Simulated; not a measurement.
All-electron atom: the palladium ion Pd+ in [Kr] 4d(up 5, down 4) (the NIST ground configuration). Calculated with a radial shooting solver on a logarithmic mesh with Libxc functionals: scalar-relativistic Kohn-Sham, PBEsol, spin-polarised, spherical densities, point nucleus.

Unscreened Slater integrals over Kohn-Sham orbitals (hartree). They are taken over the spin-up orbitals.

| integral | value |
|---|---|
| F0(4d,4d) | 0.62755 |
| F2(4d,4d) | 0.30643 |
| F4(4d,4d) | 0.19817 |
| F0(4d,4p) | 0.72128 |
| F2(4d,4p) | 0.34676 |
| G1(4d,4p) | 0.43261 |
| G3(4d,4p) | 0.26262 |
| F0(4d,4s) | 0.74430 |
| G2(4d,4s) | 0.31310 |
| F0(4p,4p) | 0.86542 |
| F2(4p,4p) | 0.45263 |
| F0(4p,4s) | 0.90486 |
| G1(4p,4s) | 0.61268 |
| F0(4s,4s) | 0.95076 |

Derived for the open shells (J is the average intra-shell exchange parameter used in DFT+U). 4d: Racah B = F2/49 - 5 F4/441 = 0.004007 hartree, C = 35 F4/441 = 0.01573 hartree, C/B = 3.93, F4/F2 = 0.647, J = (F2 + F4)/14 = 0.03604 hartree.

Run time: the run behind this took 0.25 s of wall time on one thread of Arm Neoverse N1. The host was shared with other jobs.
